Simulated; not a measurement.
Values are calculated unless marked as measured or tabulated.
The fermium ion Fm+, 99 electrons, occupied as [Rn] 5f12 7s1 (the NIST ground configuration).

Level of theory: scalar-relativistic Kohn-Sham, PBE, spin-polarised, spherical densities, finite nucleus; open shells are filled with parallel spins first (spin-orbit coupling, left out, can overturn this in heavy ions); Fermi nuclear charge, rms radius 5.89 fm (estimated from 0.836 A^(1/3) + 0.57 fm); hard spherical wall at 7 bohr (a radial shooting solver on a logarithmic mesh with Libxc functionals).

Energy parts (Ry):
| part | energy |
|---|---|
| total | -69385.0208 |
| kinetic | 84773.2033 |
| electron-nucleus | -178540.5861 |
| Hartree | 25482.9376 |
| exchange-correlation | -1100.5756 |

Orbitals (lengths in bohr, moments of r in powers of bohr; r(max) is where P^2 peaks; r(90%) holds 90 % of the orbital's charge):
| orbital | occ. | eigenvalue (Ry) | r(90%) | r(max) |
|---|---|---|---|---|
| 1s up | 1 | -10478.39 | 0.0225 | 0.006920 |
| 1s down | 1 | -10478.39 | 0.0225 | 0.006920 |
| 2s up | 1 | -2025.215 | 0.0790 | 0.04225 |
| 2s down | 1 | -2025.214 | 0.0790 | 0.04225 |
| 2p up | 3 | -1628.175 | 0.0789 | 0.03708 |
| 2p down | 3 | -1628.174 | 0.0789 | 0.03708 |
| 3s up | 1 | -524.9093 | 0.191 | 0.1203 |
| 3s down | 1 | -524.8886 | 0.191 | 0.1203 |
| 3p up | 3 | -416.7516 | 0.204 | 0.1253 |
| 3p down | 3 | -416.7295 | 0.204 | 0.1253 |
| 3d up | 5 | -334.6482 | 0.193 | 0.1029 |
| 3d down | 5 | -334.6306 | 0.193 | 0.1029 |
| 4s up | 1 | -140.2475 | 0.399 | 0.2669 |
| 4s down | 1 | -140.2342 | 0.399 | 0.2669 |
| 4p up | 3 | -105.0361 | 0.439 | 0.2895 |
| 4p down | 3 | -105.0250 | 0.439 | 0.2895 |
| 4d up | 5 | -73.75417 | 0.464 | 0.2919 |
| 4d down | 5 | -73.74168 | 0.464 | 0.2919 |
| 4f up | 7 | -42.12077 | 0.467 | 0.2496 |
| 4f down | 7 | -42.10091 | 0.467 | 0.2497 |
| 5s up | 1 | -32.53375 | 0.799 | 0.5432 |
| 5s down | 1 | -32.47283 | 0.798 | 0.5429 |
| 5p up | 3 | -21.25361 | 0.913 | 0.6085 |
| 5p down | 3 | -21.17616 | 0.913 | 0.6081 |
| 5d up | 5 | -10.55677 | 1.08 | 0.6783 |
| 5d down | 5 | -10.46714 | 1.08 | 0.6777 |
| 5f up | 7 | -0.88940 | 1.80 | 0.8249 |
| 5f down | 5 | -0.80095 | 1.82 | 0.8245 |
| 6s up | 1 | -4.91508 | 1.78 | 1.140 |
| 6s down | 1 | -4.83506 | 1.79 | 1.141 |
| 6p up | 3 | -2.34481 | 2.34 | 1.395 |
| 6p down | 3 | -2.27996 | 2.34 | 1.398 |
| 6d up | 0 | -0.45834 | 4.32 | 2.224 |
| 6d down | 0 | -0.39378 | 4.29 | 2.204 |
| 6f up | 0 | 0.27590 | 5.68 | 4.505 |
| 6f down | 0 | 0.35356 | 5.66 | 4.455 |
| 7s up | 1 | -0.70355 | 4.68 | 2.994 |
| 7s down | 0 | -0.63351 | 4.66 | 3.001 |
| 7p up | 0 | -0.30207 | 5.36 | 3.894 |
| 7p down | 0 | -0.22897 | 5.34 | 3.872 |

The highest occupied level is 7s up at -9.572 eV. The density falls to 0.001 e/bohr^3 at r = 4.33 bohr. Spin moment in Bohr magnetons: 3. Summed over all electrons, <r^2> = 65.31 bohr^2, which gives a Langevin (diamagnetic) susceptibility term of -51.7 x 10^-6 cm^3/mol. The electron density at the nucleus is 1.368e+07 e/bohr^3 (large components only).

Run time: the run behind this took 0.46 s (wall time) on one thread (processor not recorded).
